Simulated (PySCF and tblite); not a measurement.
Values are calculated unless marked as measured or tabulated.
5 regioisomers of C5H3FN2O:

| isomer | SMILES |
| --- | --- |
| A | [O:1]=[CH:2][c:3]1[cH:4][c:5]([F:6])[n:7][cH:8][n:9]1 |
| B | [O:1]=[CH:2][c:3]1[cH:4][n:5][cH:6][n:7][c:8]1[F:9] |
| C | [O:1]=[CH:2][c:3]1[n:4][cH:5][c:6]([F:7])[cH:8][n:9]1 |
| D | [O:1]=[CH:2][c:3]1[cH:4][n:5][c:6]([F:7])[n:8][cH:9]1 |
| E | [O:1]=[CH:2][c:3]1[n:4][cH:5][cH:6][c:7]([F:8])[n:9]1 |

Each isomer is a Boltzmann average at 298.15 K over at most 2 conformers: GFN2-xTB geometries, energies PBE0/def2-SVP (IEF-PCM, dichloromethane) (D3(BJ) added where defined), GIAO shieldings WP04/pcSseg-1 (IEF-PCM, dichloromethane), GFN2-xTB thermal terms. Programs: PySCF with density fitting and tblite.

Task: What shifts does each isomer give (ppm)?

Result: 
A: ¹H (against TMS): 9.99 (H2, 1H), 9.36 (H8, 1H), 7.82 (H4, 1H). ¹³C (against TMS): 201.3 (C2), 185.7 (C5), 169.5 (C3), 167.3 (C8), 115.2 (C4).

B: ¹H (against TMS): 10.18 (H2, 1H), 9.43 (H4, 1H), 9.29 (H6, 1H). ¹³C (against TMS): 193.1 (C2), 184.7 (C8), 170.8 (C6), 170.5 (C4), 122.4 (C3).

C: ¹H (against TMS): 9.93 (H2, 1H), 9.11 (H5/H8, 2H). ¹³C (against TMS): 198.2 (C2), 170.3 (C6), 163.1 (C3), 154.7 (C5/C8).

D: ¹H (against TMS): 9.94 (H2, 1H), 9.30 (H4/H9, 2H). ¹³C (against TMS): 195.1 (C2), 177.6 (C6), 172.8 (C4/C9), 133.1 (C3).

E: ¹H (against TMS): 9.89 (H2, 1H), 9.34 (H5, 1H), 7.39 (H6, 1H). ¹³C (against TMS): 199.3 (C2), 184.5 (C7), 170.5 (C5), 166.4 (C3), 118.8 (C6).

Shifts are unscaled: against experiment ¹³C can be off by 15 ppm or more and ¹H by 0.8 ppm. The search found a single conformer for at least one isomer; other rotamers may be missing.

Cost: the calculation behind this (12 atoms in its input) took 6.5 min on one thread of Intel Xeon Platinum 8488C, with a peak memory of 0.89 GiB. The host was shared, so the time is rough.
